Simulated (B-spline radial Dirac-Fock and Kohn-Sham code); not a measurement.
## Elastic scattering of 64 keV electrons by the Rg atom

Method: relativistic (Dirac) partial waves in the static field of the Dirac-Fock atom with Furness-McCarthy exchange, without polarisation or absorption potentials. Computed with a radial finite-basis atomic code.

| θ (°) | dσ/dΩ (Å²/sr) | Sherman function |
| --- | --- | --- |
| 0 | 166 | 0.000 |
| 0.5 | 131 | 0.000 |
| 1 | 75.5 | 0.000 |
| 2 | 21.5 | 0.000 |
| 4 | 3.28 | 0.000 |
| 8 | 0.390 | 0.001 |
| 12 | 0.109 | 0.001 |
| 16 | 0.0437 | -0.003 |
| 24 | 0.0123 | -0.016 |
| 32 | 0.00466 | -0.015 |
| 45 | 0.00137 | 0.076 |
| 60 | 0.000503 | 0.250 |
| 75 | 0.000275 | 0.173 |
| 90 | 0.000203 | -0.198 |
| 105 | 0.000183 | -0.545 |
| 120 | 0.000182 | -0.677 |
| 135 | 0.000190 | -0.616 |
| 150 | 0.000199 | -0.447 |
| 165 | 0.000207 | -0.231 |
| 180 | 0.000209 | 0.000 |

The total elastic cross section is 0.401 Å², the first transport cross section 0.00491 Å² and the second, weighted with (3/2) sin²θ, 0.00930 Å². The mean deflection is ⟨1 − cos θ⟩ = 0.0123, and 0.30 % of the collisions scatter beyond 90°.

On this grid of angles the cross section has a minimum near 120°.

Phase shifts modulo π (rad) for κ = −1 to −5: 0.050, 1.372, 0.466, -0.126, -0.551.
